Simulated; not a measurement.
Values are calculated unless marked as measured or tabulated.
Species: Ge. Configuration: [Ar] 3d10 4s1 4p2 5s1 (not the ground configuration). Code: a radial shooting solver on a logarithmic mesh with Libxc functionals. Model: Dirac Kohn-Sham, BLYP, spin-unpolarised, spherical densities, finite nucleus; open shells fill j = l - 1/2 first; Fermi nuclear charge, rms radius 4.0742 fm.

Normalised radial functions P(r) = r R(r) (large component), r in bohr:

```
   r/bohr * 4s1/2 (the largest magnitude, 0.776, reaches the edge; | marks zero)
 0.005515                             | *
 0.007535                             |  *
  0.01029                             |  *
  0.01418                             |   *
  0.01937                             |    *
  0.02646                             |    *
  0.03614                             |   *
  0.04978                             | *
    0.068                            *|
   0.0929                        *    |
   0.1269                     *       |
   0.1748                      *      |
   0.2388                            *|
   0.3262                             |      *
   0.4457                             |            *
   0.6137                             |        *
   0.8384                         *   |
    1.145          *                  |
    1.565  *                          |
    2.138    *                        |
    2.944              *              |
    4.022                       *     |
    5.495                           * |
    7.507                             *
    10.34                             *
    14.12                             *
    19.29                             *
    26.36                             *
```

4s1/2: eigenvalue -16.144 eV, 3 radial nodes at r = 0.0605, 0.249, 0.767 bohr, <r> = 2.01 bohr, 90 % of the charge inside 3.02 bohr.

The calculation behind this needed 0.19 s (wall time) on one thread (processor not recorded).
